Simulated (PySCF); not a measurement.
Cl2Hg (SMILES [Cl][Hg][Cl]), singlet, at a GFN2-xTB geometry (such geometries of metal compounds can be far from the true shape) (core potentials on Hg); HF/def2-SVP, IEF-PCM(2-propanol) (PySCF).

The PySCF input:
```python
from pyscf import gto, scf, solvent

mol = gto.Mole()
mol.atom = '''
    Hg    0.000000    0.000000    0.000000
    Cl   -0.000000   -0.000000   -2.301271
    Cl    0.000000    0.000000    2.301271
'''
mol.basis = 'def2-svp'
mol.ecp = {'Hg': 'def2-svp'}
mol.charge = 0
mol.spin = 0
mol.verbose = 3
mol.build()

mf = scf.RHF(mol)
mf = mf.PCM()
mf.with_solvent.method = 'IEF-PCM'
mf.with_solvent.eps = 19.264
mf.with_solvent.vdw_scale = 1.1
mf.kernel()
mf.analyze()
```

The log (banner, timings and long lists left out):

```
WARN: PCM is an experimental feature. It is still in testing.
Features and APIs may be changed in the future.

converged SCF energy = -1071.3384220949
**** MO energy ****
MO #1   energy= -104.75049822024   occ= 2
MO #2   energy= -104.750423068948  occ= 2
MO #3   energy= -10.5121750772006  occ= 2
MO #4   energy= -10.512160333009   occ= 2
MO #5   energy= -7.98687035784304  occ= 2
MO #6   energy= -7.9868629323294   occ= 2
MO #7   energy= -7.98467087739399  occ= 2
MO #8   energy= -7.98467087739387  occ= 2
MO #9   energy= -7.98466937855053  occ= 2
MO #10  energy= -7.98466937855034  occ= 2
MO #11  energy= -5.08921612029069  occ= 2
MO #12  energy= -3.08810280914419  occ= 2
MO #13  energy= -3.07828660138753  occ= 2
MO #14  energy= -3.07828660138752  occ= 2
MO #15  energy= -1.04725959665563  occ= 2
MO #16  energy= -1.02918298846222  occ= 2
MO #17  energy= -0.67639661010297  occ= 2
MO #18  energy= -0.665550186384757 occ= 2
MO #19  energy= -0.665550186384739 occ= 2
MO #20  energy= -0.642518003107375 occ= 2
MO #21  energy= -0.642488347858524 occ= 2
MO #22  energy= -0.457895719387955 occ= 2
MO #23  energy= -0.450447094710437 occ= 2
MO #24  energy= -0.441150150898909 occ= 2
MO #25  energy= -0.441150150898772 occ= 2
MO #26  energy= -0.418554807851565 occ= 2
MO #27  energy= -0.418554807851539 occ= 2
MO #28  energy= 0.0859848984019945 occ= 0
MO #29  energy= 0.137494989103044  occ= 0
MO #30  energy= 0.137494989103051  occ= 0
MO #31  energy= 0.255900755041748  occ= 0
MO #32  energy= 0.269868989646613  occ= 0
MO #33  energy= 0.643700104666504  occ= 0
MO #34  energy= 0.643700104666636  occ= 0
MO #35  energy= 0.658096707597831  occ= 0
Dipole moment(X, Y, Z, Debye):  0.00000,  0.00000, -0.00000
```
